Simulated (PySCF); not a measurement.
PBE against CAM-B3LYP for molecules with a metal or metalloid centre: dipole moment.

Values in D, from PySCF. Where two bases are given, the first is that of PBE. CAM-B3LYP is a level with its own limits.

```csv
system,basis,PBE,CAM-B3LYP,PBE − CAM-B3LYP
Sn(F)3(SH) singlet,def2-TZVP,3.07,3.31,-0.24
Te(SeH)2 singlet,def2-TZVP,0.19,0.31,-0.13
OB(O)[SiH2][SiH](F)F singlet,def2-TZVP,0.95,1.12,-0.18
Ga(H)(Me)2(py) singlet,def2-SVP,6.22,6.49,-0.28
B(H)2(OH)(NH3) singlet,def2-TZVP,4.74,4.88,-0.14
B(OMe)(SH)2 singlet,def2-TZVP,1.35,1.40,-0.05
B(H)2(OtBu) singlet,def2-SVP,2.12,2.07,0.05
Al(Me)(OH)(OSiH3) singlet,def2-TZVP,0.18,0.22,-0.04
In(Vi)(OMe)(OEt) singlet,def2-SVP,1.60,1.83,-0.23
B(Cl)(H)(SiH3) singlet,def2-TZVP,0.26,0.43,-0.17
Sn(SH)4 singlet,def2-TZVP,0.01,0.01,0.00
Au(Me)(CNMe) singlet,def2-TZVP,7.01,7.58,-0.57
Si(Cl)(GeH3)(OH)2 singlet,def2-TZVP,1.36,1.36,0.00
Cd(Me)(NH2) singlet,def2-TZVP,0.89,1.01,-0.12
Si(OH)2(OMe)(SMe) singlet,def2-TZVP,0.95,0.95,0.00
F[SiH2][SiH2][SiH3] singlet,def2-TZVP,1.21,1.38,-0.18
CB(C)C[CH2][Ge]([Cl])([Cl])[Cl] singlet,def2-SVP,3.45,3.41,0.04
Ga(Br)2(Et) singlet,def2-TZVP,2.75,2.81,-0.06
Al(H)2(OH)(OH2) singlet,def2-TZVP,2.70,2.69,0.01
Sn(Vi)2(OEt)(NH2) singlet,def2-SVP,2.05,2.24,-0.19
Ge(F)3(Br) singlet,def2-TZVP,1.60,1.76,-0.16
Si(CCH)3(Cl) singlet,def2-TZVP,1.77,1.89,-0.12
In(F)(Br)(Vi) singlet,def2-TZVP,3.94,4.06,-0.12
OB(O)[SiH2]F singlet,def2-TZVP,2.06,2.41,-0.35
```

The mean difference from CAM-B3LYP is -0.13 D (median -0.13) and the mean absolute one 0.14 D (median 0.13); PBE lies above in 5 and below in 19 of 24 cases. It is closest for Sn(SH)4 singlet (0.00), Si(Cl)(GeH3)(OH)2 singlet (0.00), Si(OH)2(OMe)(SMe) singlet (0.00) and furthest off for Au(Me)(CNMe) singlet (-0.57), OB(O)[SiH2]F singlet (-0.35), Ga(H)(Me)2(py) singlet (-0.28).
